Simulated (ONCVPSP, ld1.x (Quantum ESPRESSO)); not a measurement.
## Pseudopotentials across the periodic table

Generated with ld1.x 7.5 (TM, RRKJ, ultrasoft, PAW), atompaw 4.2 or ONCVPSP 4.0.1. The cutoff is in Ry: for ld1.x and atompaw files where the sum of valence levels is converged to 10 mRy in a Bessel basis, for ONCV files where the hardest occupied wave has 1 mHa per electron of residual kinetic energy. The error is the largest all-electron minus pseudo excitation energy over each file’s own test configurations (ionisations up to +4, promotions, holes and added fractions of an electron), all of which were solved. The labels leave out finer settings (local radius, basis sizes, second energies), which also bear on the numbers. Spin-polarised tests are not counted. The rows are a selection from randomly drawn settings: files with unsolved tests, undetermined cutoffs or missed reference levels are left out.

A true bound ghost makes a file unfit for plane-wave use even where its test errors are small: the radial tests pick states by their node count and pass the ghost by.

```csv
element,potential,cutoff (Ry),largest error (meV),bound ghosts
Ni,"RRKJ, PBE, scalar-relativistic, rc 2.15/1.15/0.95 (spd), local d, core correction yes, reference 3p6 3d8 4s1.5 4p0",230,-29,s
Zn,"ONCV, PBE, scalar-relativistic, rc 0.92/0.70/1.05 (spd), local smoothed, core correction no, reference 3s2 3p6 3d10 4s2, qcut 13.3/13.9/12.1, projectors 2/2/2",154,+68,none
As,"ONCV, PBE, scalar-relativistic, rc 1.65/1.35/1.75 (spd), local smoothed, core correction yes, reference 4s2 4p2, qcut 3.1/6.8/5.1, projectors 2/2/3",73,-66,"p, d"
Mo,"ONCV, PBEsol, scalar-relativistic, rc 1.80/1.45/1.45 (spd), local d, core correction yes, reference 4s2 4p6 4d5 5s1, qcut 6.9/11.2/12.6, projectors 2/2/0",68,+3.7,none
Ru,"ONCV, LDA (Perdew-Zunger), scalar-relativistic, rc 1.80/1.25/2.30 (spd), local smoothed, core correction yes, reference 4s2 4p6 4d7 5s0.5, qcut 7/7.1/7, projectors 2/3/2",79,+51,none
Am,"ONCV, PBE, scalar-relativistic, rc 2.30/2.75/3.65/1.55 (spdf), local smoothed, core correction yes, reference 5f6 6s2 6p6 6d1 7s2, qcut 6.1/6.2/5.1/12.6, projectors 2/1/2/2",108,-97,"s, p"
Lr,"ONCV, PW91, non-relativistic, rc 2.65/2.95/2.20/1.05 (spdf), local smoothed, core correction yes, reference 5f13.5 6s2 6p6 6d0.5 7s2 7p1, qcut 5.1/5.5/3.9/17.8, projectors 3/3/3/2",211,+29,s
```

Task: Fill in the row for S: ONCV, revPBE, scalar-relativistic, rc 1.50/1.45/1.45 (spd), local p, core correction yes, reference 3s2 3p4, qcut 4/6.4/7.2, projectors 1/0/2.

Result: cutoff 61 Ry, largest error +72 meV, bound ghosts: none.

Cost: 8 timed runs behind this needed 2.4 to 11 s of wall time each (median 5 s), on one thread (processor not recorded).
